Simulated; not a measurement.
Species: Ts I. Configuration: [Rn] 5f14 6d9 7s2 7p6 (a chosen configuration; the ground configuration is not known).

Calculated with a radial shooting solver on a logarithmic mesh with Libxc functionals: scalar-relativistic Kohn-Sham, AM05, spin-polarised, spherical densities, point nucleus; open shells are filled with parallel spins first (spin-orbit coupling, left out, can overturn this in heavy ions).

Energy parts (eV):
part                       energy
total                 -1446554.00
kinetic                2071544.51
electron-nucleus      -4000781.11
Hartree                 502394.74
exchange-correlation    -19712.14

Orbitals (lengths in bohr, moments of r in powers of bohr; <r^-3> diverges for s and p1/2; r(max) is where P^2 peaks; r(90%) holds 90 % of the orbital's charge):
| orbital | occ. | eigenvalue (eV) | r(max) | <r^-3> | r(90%) |
|---|---|---|---|---|---|
| 1s up | 1 | -220108.8 | 0.004495 | - | 0.0171 |
| 1s down | 1 | -220108.8 | 0.004495 | - | 0.0171 |
| 2s up | 1 | -45939.17 | 0.03084 | - | 0.0594 |
| 2s down | 1 | -45939.11 | 0.03084 | - | 0.0594 |
| 2p up | 3 | -32803.18 | 0.02998 | 145000 | 0.0647 |
| 2p down | 3 | -32803.12 | 0.02998 | 145000 | 0.0647 |
| 3s up | 1 | -12445.52 | 0.09062 | - | 0.146 |
| 3s down | 1 | -12445.49 | 0.09062 | - | 0.146 |
| 3p up | 3 | -8975.235 | 0.1019 | 38960 | 0.166 |
| 3p down | 3 | -8975.200 | 0.1019 | 38960 | 0.166 |
| 3d up | 5 | -7162.576 | 0.08485 | 3161 | 0.159 |
| 3d down | 5 | -7162.525 | 0.08485 | 3161 | 0.159 |
| 4s up | 1 | -3650.432 | 0.2017 | - | 0.300 |
| 4s down | 1 | -3650.374 | 0.2017 | - | 0.300 |
| 4p up | 3 | -2534.737 | 0.2320 | 11540 | 0.348 |
| 4p down | 3 | -2534.684 | 0.2320 | 11540 | 0.348 |
| 4d up | 5 | -1847.067 | 0.2353 | 887.7 | 0.368 |
| 4d down | 5 | -1847.006 | 0.2353 | 887.7 | 0.368 |
| 4f up | 7 | -1232.705 | 0.1973 | 208.3 | 0.358 |
| 4f down | 7 | -1232.647 | 0.1973 | 208.3 | 0.358 |
| 5s up | 1 | -1005.226 | 0.3999 | - | 0.577 |
| 5s down | 1 | -1005.112 | 0.3999 | - | 0.577 |
| 5p up | 3 | -629.9023 | 0.4685 | 3426 | 0.686 |
| 5p down | 3 | -629.7968 | 0.4685 | 3426 | 0.686 |
| 5d up | 5 | -374.6706 | 0.5139 | 236.6 | 0.781 |
| 5d down | 5 | -374.5583 | 0.5139 | 236.6 | 0.781 |
| 6s up | 1 | -215.1545 | 0.7768 | - | 1.14 |
| 6s down | 1 | -214.8127 | 0.7765 | - | 1.14 |
| 5f up | 7 | -144.6140 | 0.5558 | 43.13 | 0.931 |
| 5f down | 7 | -144.4461 | 0.5558 | 43.17 | 0.930 |
| 6p up | 3 | -107.4632 | 0.9530 | 783.9 | 1.44 |
| 6p down | 3 | -106.8719 | 0.9522 | 786.5 | 1.44 |
| 6d up | 5 | -34.7592 | 1.173 | 38.80 | 1.93 |
| 6d down | 4 | -34.0996 | 1.173 | 38.74 | 1.94 |
| 7s up | 1 | -27.6271 | 1.637 | - | 2.58 |
| 7s down | 1 | -27.1911 | 1.641 | - | 2.59 |
| 7p up | 3 | -7.0667 | 2.297 | 90.87 | 4.01 |
| 7p down | 3 | -6.9487 | 2.310 | 88.65 | 4.04 |

The highest occupied level is 7p down at -6.949 eV. Summed over all electrons, <r^2> = 98.73 bohr^2, which gives a Langevin (diamagnetic) susceptibility term of -78.2 x 10^-6 cm^3/mol.

Timing: the calculation behind this took 0.41 s of wall time on one thread (processor not recorded).
